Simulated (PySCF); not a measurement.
Species: C₅H₃O₃ (doublet state).
SMILES with atom numbers: `[O:1][C:2](=[O:3])[c:4]1[cH:5][cH:6][cH:7][o:8]1` (hydrogens: H9 on C5; H10 on C6; H11 on C7)

The geometry is computed with GFN2-xTB (gas phase). This method treats the open shell by occupation alone, without spin polarisation.

Task: Give the optimised bond lengths and angles.

Result: 
```csv
bond,length (bohr)
"O1–C2, C2=O3",2.280
C2–C4,3.016
C4–C5,2.577
C5–C6,2.673
C6–C7,2.580
C7–O8,2.527
C4–O8,2.520
C5–H9,2.021
C6–H10,2.023
C7–H11,2.026
```

Bonds in one row agree within 0.02 bohr and their mean is given. A selection of angles:
```csv
angle,degrees
O1–C2–O3,141.4
O1–C2–C4,110.2
O3–C2–C4,108.4
C2–C4–C5,128.4
C2–C4–O8,119.3
C5–C4–O8,112.3
C4–C5–C6,104.3
C4–C5–H9,126.8
C6–C5–H9,128.9
C5–C6–C7,106.4
C5–C6–H10,126.1
C7–C6–H10,127.5
C6–C7–O8,110.8
C6–C7–H11,131.9
O8–C7–H11,117.3
C4–O8–C7,106.2
```

Dihedral angles: O1–C2–C4–C5 0° (synperiplanar).

C2 (carbon bonded to C and 2 O) is planar (angles 141.4°, 110.2° and 108.4°, sum 360.0°, 0.00 Å off the plane of its three neighbours). C5 (carbon bonded to 2 C and H) is planar (angles 128.9°, 126.8° and 104.3°, sum 360.0°, 0.00 Å off the plane of its three neighbours). O8 (oxygen bonded to 2 C) is bent (angle 106.2°). The 8 heavy atoms lie in one plane (0.001 Å rms). The C–O distances run from 1.206 Å (O1–C2, drawn single in one of several resonance forms) to 1.337 Å (C7–O8, aromatic), a spread of 0.131 Å. C4 (carbon bonded to 2 C and O) is planar (angles 128.4°, 119.3° and 112.3°, sum 360.0°, 0.00 Å off the plane of its three neighbours). Of the pairs four or more bonds apart, O1···H9 is among the closest relative to their van der Waals radii: 2.76 Å, 102 % of the sum of Bondi's values.

Point group: Cs (tolerance 0.08 Å). Whether it is a minimum is left open (no frequencies).

Time and hardware: the calculation behind this (11 atoms in its input) took 76 s (wall time) on one thread (processor not recorded).
